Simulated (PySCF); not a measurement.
Two species compared at the same levels of theory.

First species: C5H10SSi.
Z-matrix (Å and degrees, GFN2-xTB geometry), rows numbered from 1:
```
C 
C   1  1.5230
C   2  1.5066  1  112.69
C   3  1.2903  2  125.72  1    -3.78
S   4  1.5651  3  174.39  2   178.05
Si  3  1.9024  2  116.24  1   176.25
C   6  1.8908  3  110.54  2   178.90
H   1  1.0879  2  110.51  3   -58.65
H   1  1.0878  2  110.42  3    61.11
H   1  1.0878  2  110.32  3  -178.79
H   2  1.0939  1  109.79  3  -121.11
H   2  1.0935  1  109.89  3   121.23
H   6  1.4703  3  107.09  2    57.61
H   6  1.4704  3  106.88  2   -59.83
H   7  1.0861  6  111.41  3    52.48
H   7  1.0855  6  110.91  3   172.59
H   7  1.0861  6  111.33  3   -67.47
```

Second species: C5H10SSi.
SMILES: `CC1=CCC[SiH2]S1`

Levels: PBE0/def2-SVPD for HOMO energy, LUMO energy, HOMO–LUMO gap and static isotropic polarisability; TDDFT PBE0/def2-SVPD for lowest singlet excitation; TDA PBE0/def2-SVPD for lowest triplet excitation (Tamm–Dancoff). Geometries: GFN2-xTB. All species are isolated and taken at one optimised geometry, non-relativistic unless stated; the electronic structure was computed with PySCF and density fitting.

The conformers computed, where there is a choice (atom-mapped SMILES and torsion angles):
- `[CH3:1][CH2:2][C:3](=[C:4]=[S:5])[SiH2:6][CH3:7]`: C1–C2–C3–C4 -4°, C2–C3–Si6–C7 179°

The conformers of `CC1=CCC[SiH2]S1` aren't listed.

Which of the two has the higher HOMO–LUMO gap, and by how much?

The second: 6.48 eV against 4.31 eV, a difference of 2.17 eV.

Which of the two has the higher HOMO energy, and by how much?

The first: -6.26 eV against -6.40 eV, a difference of 0.14 eV.

Which has the higher T1 energy?

The second: 3.96 eV against 2.25 eV, a difference of 1.71 eV.

Which has the higher S1 energy?

The second: 5.41 eV against 2.59 eV, a difference of 2.82 eV.

Which of the two has the higher static isotropic polarisability, and by how much?

The first: 111.3 au against 103.2 au, a difference of 8.1 au.

Which of the two has the higher LUMO energy, and by how much?

The second: 0.08 eV against -1.95 eV, a difference of 2.03 eV.

On the first: In wavenumbers S1 is 20900 cm⁻¹ (1 eV = 8065.54 cm⁻¹). The polarisability is 16.49 Å³ as a volume (1 au = 0.148185 Å³), or 1.59 au for each of the 70 electrons.

On the second: The vertical singlet–triplet gap S1 − T1 is 1.45 eV (TDDFT singlet less Tamm–Dancoff triplet; S1: HOMO→LUMO, weight 0.45, beside HOMO→LUMO+1, weight 0.35; T1: HOMO→LUMO, weight 0.71). The 8 singlets span 5.41 to 6.81 eV, and their oscillator strengths add up to 0.19.

Cost: of two timed runs behind this (TDDFT PBE0/def2-SVPD; inputs of 17 atoms), the shorter took 93 s of wall time and the longer 98 s, on one thread of Arm Neoverse N1. The hosts were shared with other jobs.
